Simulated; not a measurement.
`B[S][GaH][SiH3]` + `BC(O)O` → `[BH2][GaH][SiH3]` + `BSC(O)O`  (redistribution)

Gas-phase electronic energies from the program, PBE0-D4/def2-TZVP geometries. CCSD(T)/CBS adds triple-zeta CCSD(T) − MP2 to the extrapolated MP2 energy (def2 sets, frozen cores). DFT in def2-TZVPP. B3LYP here is the variant with VWN-RPA as its local correlation; programs differ in this. For Ga outer-core shells are correlated without core-valence functions, which leaves a few kJ/mol of doubt a bond. Scalar relativity is left out up to krypton. Each species was taken in one conformer, which may not be the lowest. Close contacts that the SMILES don't draw, and that count in the energies: O···B 1.66 Å in `BC(O)O`.

| level | ΔE (kJ/mol) | difference from CCSD(T)/CBS |
| --- | --- | --- |
| PBE-D4 | 135.3 | -0.3 |
| r2SCAN-D4 | 136.3 | 0.7 |
| PBE0-D4 | 135.7 | 0.1 |
| B3LYP-D4 | 133.2 | -2.4 |
| ωB97X-V | 134.8 | -0.8 |
| ωB97M-V | 140.4 | 4.8 |
| B2PLYP | 137.4 | 1.8 |
| PBE | 133.1 | -2.5 |
| r2SCAN | 135.9 | 0.3 |
| PBE0 | 133.7 | -1.9 |
| B3LYP | 129.5 | -6.1 |
| HF/def2-TZVPP | 117.4 | -18.2 |
| MP2/def2-TZVPP | 149.9 | 14.3 |
| SCS-MP2/def2-TZVPP | 143.5 | 7.9 |
| CCSD/def2-TZVPP | 134.7 | -0.9 |
| CCSD(T)/def2-TZVPP | 138.9 | 3.3 |
| HF/def2-QZVPP | 116.5 | -19.1 |
| MP2/def2-QZVPP | 147.7 | 12.1 |
| SCS-MP2/def2-QZVPP | 141.6 | 6.0 |
| HF/CBS(def2) | 116.4 | -19.2 |
| MP2/CBS(def2) | 146.6 | 11.0 |
| CCSD/CBS(def2) | 131.4 | -4.2 |
| CCSD(T)/CBS | 135.6 | 0 |

Largest T1 diagnostic among the species: 0.014.

The D4 term adds +3.7 kJ/mol with B3LYP and +2.0 kJ/mol with PBE0; it sums over pairs of atoms, weighted by their polarisabilities, and B3LYP, whose exchange is more repulsive, gets the larger term. In def2-TZVPP, CCSD(T) changes the Hartree–Fock value by +21.5 kJ/mol (the triples alone add +4.2 kJ/mol) and MP2 changes it by +32.5 kJ/mol.

CCSD(T)/CBS has its own doubt, a few kJ/mol and more with outer-core shells, so smaller differences from it don't rank the levels.

Wall times of runs on species here (9 to 10 atoms): PBE-D4/def2-TZVPP single point (4 runs), 2.3 to 5.5 s each on 2 to 4 threads; r2SCAN-D4/def2-TZVPP single point (4 runs), 4.3 to 9 s each on 2 to 4 threads; MP2/def2-QZVPP single point (4 runs), 18 to 26 s each on 2 to 4 threads, plus one NVIDIA H100 GPU for one of the runs; PBE0-D4/def2-TZVP vibrational analysis (3 runs), 69 s to 2.3 min each on 2 threads, plus one NVIDIA H100 GPU for one of the runs. They ran on AMD EPYC 7R13 or Arm Neoverse V1. The hosts and some GPUs were shared, and the program was a development build.
